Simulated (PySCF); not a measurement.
Job file and geometry (Å, from GFN2-xTB) of an NMR shielding run on `CO/C=[CH]/[Al]([Br])[O]C`, C₄H₈AlBrO₂, GIAO PBE0/pcSseg-1 NMR shielding, non-relativistic, gas phase (PySCF); density fitting, a coarse starting grid and PySCF grid level 2 are the driver's defaults:

```
$ OMP_NUM_THREADS=1 python probes_run.py task.json out

{"job": {"kind": "nmr", "xc": "PBE0", "basis": "pcSseg-1"}, "charge": 0, "multiplicity": 1}
C     -3.346937    -0.032853     0.113018
O     -2.270741     0.805954    -0.244276
C     -1.022762     0.373789     0.017349
C     -0.621363    -0.775121     0.574740
Al     1.288393    -1.089015     0.833009
Br     1.995115    -3.031527     1.741010
O      2.421993     0.027607     0.414195
C      3.349306     1.009643     0.047621
H     -4.252208     0.500141    -0.170984
H     -3.357661    -0.222272     1.191207
H     -3.300043    -0.986428    -0.422067
H     -0.308503     1.125577    -0.299735
H     -1.364859    -1.506835     0.877392
H      3.083378     1.960585     0.514144
H      3.349767     1.131739    -1.037666
H      4.349527     0.717959     0.374600
```

Task: What does the program print?

Result: 
```
coarse grid: 64544 points
cycle   1  E = -3123.1285965436  dE = -3.003e-01  |g| = 1.100e+00  |ddm| = 3.631e+00
cycle   2  E = -3122.8856782566  dE =  2.429e-01  |g| = 1.463e+00  |ddm| = 1.530e+00
cycle   3  E = -3123.2654837902  dE = -3.798e-01  |g| = 3.066e-01  |ddm| = 1.160e+00
cycle   4  E = -3123.2805351481  dE = -1.505e-02  |g| = 8.790e-02  |ddm| = 2.257e-01
cycle   5  E = -3123.2820920043  dE = -1.557e-03  |g| = 3.105e-02  |ddm| = 8.233e-02
cycle   6  E = -3123.2822980462  dE = -2.060e-04  |g| = 1.140e-02  |ddm| = 3.116e-02
cycle   7  E = -3123.2823291953  dE = -3.115e-05  |g| = 2.577e-03  |ddm| = 1.134e-02
cycle   8  E = -3123.2823300988  dE = -9.035e-07  |g| = 1.012e-03  |ddm| = 1.938e-03
final grid: 135192 points
cycle   9  E = -3123.2823095446  dE =  1.619e-07  |g| = 1.471e-03  |ddm| = 1.895e-03
cycle  10  E = -3123.2823090135  dE =  5.311e-07  |g| = 2.248e-03  |ddm| = 2.379e-03
cycle  11  E = -3123.2823099785  dE = -9.650e-07  |g| = 2.207e-04  |ddm| = 1.425e-03
cycle  12  E = -3123.2823099904  dE = -1.187e-08  |g| = 2.753e-05  |ddm| = 2.095e-04
cycle  13  E = -3123.2823099906  dE = -1.955e-10  |g| = 4.341e-06  |ddm| = 2.222e-05
converged SCF energy = -3123.2823099906

GIAO shielding tensors (ppm)
atom      isotropic    diamagn.    paramagn.     s11        s22        s33       span
  0 C      132.475     244.393    -111.918    101.491    118.055    177.879     76.389
  1 O      184.433     396.525    -212.092     27.200    219.075    307.025    279.825
  2 C       15.238     256.171    -240.932   -101.932     48.018     99.629    201.561
  3 C       95.347     261.208    -165.861     15.625     96.278    174.136    158.511
  4 Al     436.241     797.769    -361.528    386.523    429.041    493.159    106.636
  5 Br    2699.985    3125.758    -425.772   2509.651   2582.812   3007.493    497.841
  6 O      307.741     403.819     -96.078    286.164    293.008    344.051     57.887
  7 C      129.521     239.563    -110.042    101.132    102.507    184.923     83.791
  8 H       27.656      26.947       0.709     23.652     26.211     33.105      9.453
  9 H       28.202      28.614      -0.412     24.962     26.327     33.318      8.356
 10 H       28.185      29.089      -0.903     24.912     26.304     33.339      8.427
 11 H       24.818      34.723      -9.905     19.795     24.980     29.679      9.884
 12 H       27.581      33.431      -5.850     24.596     26.693     31.453      6.856
 13 H       27.448      28.712      -1.265     22.898     25.113     34.332     11.433
 14 H       27.452      28.743      -1.291     23.029     24.952     34.375     11.346
 15 H       27.294      25.675       1.619     22.526     25.172     34.184     11.658
```

Relativistic effects, spin–orbit coupling among them, are left out; they matter for Br and for the light atoms bonded to it.

Size and cost of the density-fitted run: 207 basis functions, 88 s wall time on 1 thread of an AMD EPYC, shared host; peak memory 0.87 GiB.
